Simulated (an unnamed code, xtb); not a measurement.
**Relative energy of two structures of COSe2**

We compare X, `O=C1[Se][Se]1`, a singlet, with Y, a singlet given by its coordinates. Both are isolated molecules in the gas phase, relaxed with B3LYP-D3(BJ)/6-311G**.

X (Å):

```xyz
4

C    -0.8329    0.6063    0.8426
O    -1.6765    0.9243    1.5934
Se    0.9067    1.1925    0.2106
Se   -0.4205   -0.7910   -0.4407
```

Y (Å):

```xyz
4

C     1.0879   -0.4384    0.5433
O     1.0246   -1.5363    0.8595
Se    1.3166    1.2391   -0.1073
Se    2.7735    0.7938   -1.8614
```

Close contacts (Å): C1–O2 1.14, C1–Se3 1.81, Se3–Se4 2.32.

Energies in hartree; the thermal terms are from B3LYP-D3(BJ)/6-311G** harmonic frequencies (ideal gas, rigid rotor, one conformer each, 298.15 K, 1 atm) and include the zero-point energy:

```
                                 X            Y
E, CCSD(T)/def2-TZVPP  −4913.389931  −4913.366250
    zero-point energy      0.008948      0.008195
         H(298 K) − E      0.014340      0.014182
         G(298 K) − E     −0.020421     −0.022913
```

Q: Work out ΔE, ΔE₀, ΔH and ΔG for X → Y in kJ/mol (1 Eh = 2625.50 kJ/mol) and the equilibrium ratio [Y]/[X].

A: 1. ΔE = −4913.366250 − (−4913.389931) = +0.023681 Eh = +62.17 kJ/mol.
2. ΔE₀ = ΔE + ΔZPE = +0.023681 + (−0.000753) Eh = +60.20 kJ/mol.
3. ΔH = ΔE + (−0.000158) Eh = +61.76 kJ/mol.
4. ΔG = ΔE + (−0.002492) Eh = +55.63 kJ/mol, so ΔS = (ΔH − ΔG)/T = +20.6 J/(mol K).
5. kT = 0.9442 mEh, so K = [Y]/[X] = exp(−ΔG/kT) = exp(−22.44) ≈ 1.8 × 10^−10.

Structure X is favoured at this temperature. An error of 4 kJ/mol in ΔG would change K by a factor of 5. Mirror images and further conformers aren't counted.

Other levels gave ΔE = +52.0 (B3LYP-D3(BJ)/6-311G**); +16.1 (HF/def2-TZVPP); +72.8 (MP2/def2-TZVPP) kJ/mol. The correlated steps freeze 20 core orbitals; the filled d shell of Se is correlated, in a basis made for valence electrons. Programs: unnamed code.
